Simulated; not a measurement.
Born–Oppenheimer molecular dynamics of H6SSn (8 atoms, charge 0, multiplicity 1). It starts at the highest image of a converged band. Of that band: Beside the main top the profile has a ripple of under 15 meV (maxima at images 2, 6), which may be a very shallow well or noise. Neighbouring images differ by up to 1.6 eV, so the band resolves the path poorly. A vibrational analysis at the climbing image gives 2 clearly imaginary modes (1311i, 87i cm⁻¹): a point of higher order, so a lower path passes nearby.

The calculation used RKS PBE0-D4/def2-SVP.

| Item | Value |
| --- | --- |
| ensemble | NVE (velocity Verlet) |
| time step | 0.5 fs |
| steps asked | 200 |
| starting velocities drawn for | 100 K |
| seed | 7312 |

First frame:

```xyz
8
Properties=species:S:1:pos:R:3
Sn -0.204 0.060 -0.202
H -0.235 -0.227 1.817
H 1.504 -0.014 0.079
H -0.512 1.575 -0.934
H -0.664 -1.357 -1.037
S -2.724 0.244 1.014
H -2.951 -1.082 0.876
H -1.198 -0.071 1.775
```

**Question.** What does the run give?

**Answer.** The run went to its last step.

```yaml
steps_done: 200
time_covered: 100 fs
mean_temperature_over_the_second_half: 1820 K
spread_of_the_potential_energy_over_the_second_half: 15.9 meV per atom
mean_potential_energy_of_the_second_half_above_the_start: -166.8 meV per atom
```

The conserved energy stayed within 0.46 meV per atom of its start (net change 0.14 meV per atom), so the integration is sound. The system heated up, since it started high on the potential surface and ran downhill. A run of 0.1 ps of so small a system gives no equilibrium averages. The orbitals stay closed-shell, which can raise the energy where a bond breaks towards radicals; this wasn't checked here.

**Question.** What happens to the structure?

**Answer.** The step under study would form Sn1–S6, H2–H8 and break Sn1–H2, S6–H8. These pairs go: Sn1–S6 2.80 → 4.50 Å, H2–H8 0.98 → 5.97 Å, Sn1–H2 2.04 → 1.90 Å, S6–H8 1.73 → 1.51 Å. In the last frame they stand as before the step (other bonds may differ from the relaxed reactants and products). It ends as H2S + H4Sn. Pairs count as bonded within 1.25 times the sum of covalent radii (0.12 Å more for H–H). Another seed would give other details.

**Question.** How do temperature and energy run in time?

**Answer.** 
```tsv
time (fs)	T (K)	potential energy less start (eV)	conserved less start (meV/atom)
0.0	100	0.000	0.00
5.0	51	0.039	0.03
10.0	127	-0.020	0.05
15.0	641	-0.422	-0.24
20.0	911	-0.632	-0.35
25.0	1156	-0.819	-0.03
30.0	1287	-0.919	0.23
35.0	1679	-1.225	-0.13
40.0	1712	-1.252	-0.20
45.0	1762	-1.292	-0.29
50.0	1427	-1.028	0.11
55.0	1772	-1.297	-0.07
60.0	1978	-1.459	-0.24
65.0	1697	-1.239	-0.04
70.0	1957	-1.441	-0.13
75.0	1504	-1.088	0.16
80.0	1974	-1.456	-0.32
85.0	1947	-1.434	-0.22
90.0	1818	-1.333	-0.05
95.0	1909	-1.402	0.04
100.0	1510	-1.093	0.14
```

Time of the run: 9.1 min on 1 thread of Arm Neoverse V1, on a shared host, peak memory 0.15 GiB.
